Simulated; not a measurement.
The numbers below are computed, except where a source is named.
Species: neutral meitnerium. Configuration: [Hg] 5f14 6p5 6d7 7s2 7d1 (a chosen configuration; the ground configuration is not known).

Code: a radial shooting solver on a logarithmic mesh with Libxc functionals. Model: scalar-relativistic Kohn-Sham, PBEsol, spin-polarised, spherical densities, finite nucleus; open shells are filled with parallel spins first (spin-orbit coupling, left out, can overturn this in heavy ions); Fermi nuclear charge, rms radius 6.02 fm (estimated from 0.836 A^(1/3) + 0.57 fm).

Energy parts (eV):
total: -1185809.18
kinetic: 1533469.00
electron-nucleus: -3127373.30
Hartree: 425448.14
exchange-correlation: -17353.02

Orbitals (lengths in bohr, moments of r in powers of bohr; r(90%) holds 90 % of the orbital's charge):
orbital,occ.,eigenvalue (eV),r(90%)
1s up,1,-178425.6,0.0196
1s down,1,-178425.5,0.0196
2s up,1,-35842.41,0.0685
2s down,1,-35842.26,0.0685
2p up,3,-27461.29,0.0709
2p down,3,-27461.14,0.0709
3s up,1,-9534.386,0.167
3s down,1,-9534.300,0.167
3p up,3,-7288.627,0.182
3p down,3,-7288.538,0.182
3d up,5,-5842.027,0.173
3d down,5,-5841.911,0.173
4s up,1,-2681.980,0.344
4s down,1,-2681.830,0.344
4p up,3,-1954.321,0.387
4p down,3,-1954.175,0.386
4d up,5,-1403.552,0.408
4d down,5,-1403.387,0.408
4f up,7,-880.2131,0.402
4f down,7,-880.0568,0.402
5s up,1,-679.1184,0.673
5s down,1,-678.7880,0.673
5p up,3,-438.8440,0.780
5p down,3,-438.5440,0.780
5d up,5,-241.2311,0.902
5d down,5,-240.8828,0.901
5f up,7,-60.0991,1.18
5f down,7,-59.3830,1.17
6s up,1,-122.2476,1.41
6s down,1,-120.7755,1.40
6p up,3,-60.4787,1.78
6p down,2,-58.2900,1.78
6d up,5,-14.0853,2.73
6d down,2,-11.9051,2.83
7s up,1,-14.3837,3.55
7s down,1,-12.9838,3.66
7p up,0,-4.7317,5.59
7p down,0,-4.1558,5.86
7d up,1,-0.7850,14.7

The highest occupied level is 7d up at -0.785 eV. The configuration is held as typed, so some empty levels lie below it. The spin density at the nucleus is -20.1 e/bohr^3 (1s -9.1, 2s -3.6, 3s 5.5, 4s 4.7, 5s 3.6, 6s -140.0, 7s 119.0). Spin moment in Bohr magnetons: 5. The electron density at the nucleus is 3.07e+07 e/bohr^3 (large components only).

Cost: the run behind this took 0.49 s (wall time) on one thread (processor not recorded).
